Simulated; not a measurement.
Species: Am84+. Configuration: [Ne] 3s1.

Method: non-relativistic Kohn-Sham, LDA (Slater exchange, Perdew-Wang correlation), spin-unpolarised, spherical densities, point nucleus; relativity is left out, which matters for an element this heavy; computed with a radial shooting solver on a logarithmic mesh with Libxc functionals.

Energy parts (hartree):
| part | energy |
|---|---|
| total | -17642.5855 |
| kinetic | 17641.2997 |
| electron-nucleus | -36174.0777 |
| Hartree | 1044.2281 |
| exchange-correlation | -154.0355 |

Orbitals (lengths in bohr, moments of r in powers of bohr; r(max) is where P^2 peaks):
orbital,occ.,eigenvalue (hartree),r(max)
1s,2,-4252.066,0.01057
2s,2,-978.4949,0.05671
2p,6,-961.4900,0.04380
3s,1,-419.2121,0.1455
3p,0,-413.1164,0.1352
4s,0,-231.5495,0.2784

The highest occupied level is 3s at -11407.3 eV. The density falls to 0.001 e/bohr^3 at r = 0.42 bohr. Virial ratio -V/T = 2.00007. The electron density at the nucleus is 6.107e+05 e/bohr^3.

Time and hardware: the calculation behind this needed 0.04 s of wall time on one thread (processor not recorded).
